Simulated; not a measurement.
Species: ZnCl, charge 0, multiplicity 2. SMILES of the parent species: [Cl][Zn]
Structure (B3LYP-D3(BJ)/def2-TZVP minimum search):
```
Zn
Cl 1 2.1865
```
Charge 0, spin multiplicity 2.

Unscaled harmonic wavenumbers (cm⁻¹) in rising order, each level at its own minimum reached from this structure; the order of modes can differ between levels, and a negative number is imaginary. B3LYP-D3(BJ)/def2-TZVP: 350.

HF/3-21G: 379. Zero-point energy 0.5 against 0.5 kcal/mol.

HF/6-31G* with LANL2DZ past Ar: 362. Zero-point energy 0.5 against 0.5 kcal/mol.

B3LYP/6-31G* with LANL2DZ past Ar: 325. Zero-point energy 0.5 against 0.5 kcal/mol.
